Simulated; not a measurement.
Problem. Coulomb parameter of the 4f shell of neutral neodymium in the model configuration [Xe] 4f2.5 5d1.5 6s2, as a second difference U = [E(n + 0.25) + E(n - 0.25) - 2 E(n)] / (0.25)^2 with all orbitals relaxed. "Bare": the charge of the atom changes with n. "Screened": the 5d shell takes up the change at fixed total charge, which measures U(4f,4f) + U(5d,5d) - 2 U(4f,5d). All-electron calculation, Dirac Kohn-Sham, PBEsol, spin-unpolarised, spherical densities, point nucleus; open shells are shared between the two j in proportion to 2j + 1. Program: a radial shooting solver on a logarithmic mesh with Libxc functionals. Estimate both.

Solution. U(bare) = 13.670 eV, U(screened by 5d) = 5.180 eV, against the Slater integral F0(4f,4f) = 26.317 eV with frozen orbitals. The step up makes a negative ion, whose loosely bound charge lowers the bare value.

Run times: 5 timed runs behind this took 0.13 to 0.19 s of wall time each (median 0.15 s), on one thread (processor not recorded).
